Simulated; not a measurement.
Harmonic frequencies (cm⁻¹) at PBE0-D4/def2-TZVP from the program: 56, 81, 84, 91, 110, 133, 319, 388, 523, 597, 721, 726, 729, 732, 816, 914, 948, 952, 954, 955, 956, 988, 1263, 1484, 2243, 2244, 2249, 2249, 2261, 2262.

Each molecule was computed in one conformer, which needn't be the lowest.

**Question.** Which molecule is it?
A. `FB(F)N([SiH3])[SiH3]`
B. `CB(C)N`
C. `COB(C)O`
D. `[SiH3]OB(Cl)O[SiH3]`

**Answer.** D.

Wall times of runs on species here: PBE0-D4/def2-TZVP vibrational analysis (4 runs), 2.1 to 5 min each. They ran on 2 to 4 threads of Arm Neoverse V2 (where recorded). Some shared hosts; development build.
